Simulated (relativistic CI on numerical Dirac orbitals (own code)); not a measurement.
## One change at a time: Bh83+

Base calculation: Dirac-Coulomb-Breit CI, KLI orbitals optimised for each configuration, model QED, unscaled Slater integrals.

Configurations in the expansion (outside the closed core [Ne]): 3s²3p⁶3d⁶, 3s²3p⁵3d⁷, 3s²3p⁴3d⁸, 3s3p⁶3d⁷, 3p⁶3d⁸, 3s3p⁵3d⁸, 3s²3p⁶3d⁵4s, 3s²3p⁶3d⁵4p, 3s²3p⁴3d⁷4s, 3s²3p⁶3d⁵4d, 3s²3p⁵3d⁶4s, 3s²3p⁶3d⁵4f, 3s²3p⁶3d⁴4s², 3s²3p⁶3d⁵5s, 3s²3p⁵3d⁵4s², 3s3p⁶3d⁶4s. Levels of other configurations are missing.

Variants: (1) one mean potential for all configurations. Shifts of the energy above 3s²3p⁶3d⁶ ³F4, in eV, for the lowest level and the first level of each name with at least 55 % of one term (blank where a level changes its place among those of its configuration and J or its character, or is not in the variant):

| Level | Base | Δ(1) |
| --- | --- | --- |
| 3s²3p⁶3d⁶ ³F4 | 0.00 | 0.00 |
| 3s²3p⁶3d⁶ ³P0 | 49.70 | -0.01 |
| 3s²3p⁶3d⁶ ³H6 | 396.64 | +0.02 |
| 3s²3p⁶3d⁶ ³G5 | 398.36 | +0.02 |
| 3s²3p⁶3d⁶ ³F3 | 441.86 | +0.01 |
| 3s²3p⁶3d⁶ ³P1 | 442.75 | +0.01 |
| 3s²3p⁶3d⁶ ⁵D2 | 784.73 | +0.04 |
| 3s²3p⁶3d⁶ ⁵D0 | 788.77 | +0.04 |
| 3s²3p⁶3d⁶ ³H5 | 796.31 | +0.04 |
| 3s²3p⁶3d⁶ ¹I6 | 798.92 | +0.04 |
| 3s²3p⁶3d⁶ ¹S0 | 905.12 | +0.02 |
| 3s²3p⁵3d⁷ ³P°0 | 941.64 | -0.73 |
| 3s²3p⁵3d⁷ ³F°4 | 967.57 | -0.73 |
| 3s²3p⁵3d⁷ ⁵G°5 | 1320.27 | -0.73 |

At this charge energies of transitions that change n are usually good to better than 1 %, and those within a shell (Δn = 0) to a few per cent.

Ionisation energy from the two ground configurations alone: base 11774.7 eV. The NIST ASD value (theoretical) is 11780 eV.

LS names give the leading component of a level, which can be under half, so a name can repeat, a term be missing and a line seem to break the LS rules.

Time and hardware: of two timed runs behind this, the shorter needed 2.4 s of wall time and the longer 3 s, on one thread (processor not recorded).
